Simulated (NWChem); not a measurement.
# BNH5F; SMILES of its parts BF.N

```xyz
8

B     -0.6615     0.2902     0.0000
H     -1.3032     0.2089     1.0284
H     -1.3024     0.2086    -1.0289
F      0.3334     1.2665     0.0002
N      0.2349    -1.1518     0.0007
H      0.8357    -1.1945    -0.8242
H     -0.3705    -1.9734     0.0027
H      0.8378    -1.1921     0.8242
```
Atoms are numbered in this order, from 1.

Coordinates come from a B3LYP/6-31G* (spherical d) optimisation.

 Unshifted, non-relativistic core excitations; the lowest 4 roots alone, so stronger bands may lie above.

Question: List the first N K-edge excitations from BHandHLYP/6-311G** (spherical d), restricted-window TDA (NWChem).

Answer: 
```json
[
 {"state": "S1", "energy (eV)": "400.8", "dipole oscillator strength": "0.0141", "leading excitation (squared amplitude)": "1s of atom 5 or its equivalents → LUMO (0.96)"},
 {"state": "S2", "energy (eV)": "401.8", "dipole oscillator strength": "0.0480", "leading excitation (squared amplitude)": "1s of atom 5 or its equivalents → LUMO+1 (0.90)"},
 {"state": "S3", "energy (eV)": "401.8", "dipole oscillator strength": "0.0479", "leading excitation (squared amplitude)": "1s of atom 5 or its equivalents → LUMO+2 (0.90)"},
 {"state": "S4", "energy (eV)": "405.4", "dipole oscillator strength": "0.0226", "leading excitation (squared amplitude)": "1s of atom 5 or its equivalents → LUMO+3 (0.33)"}
]
```
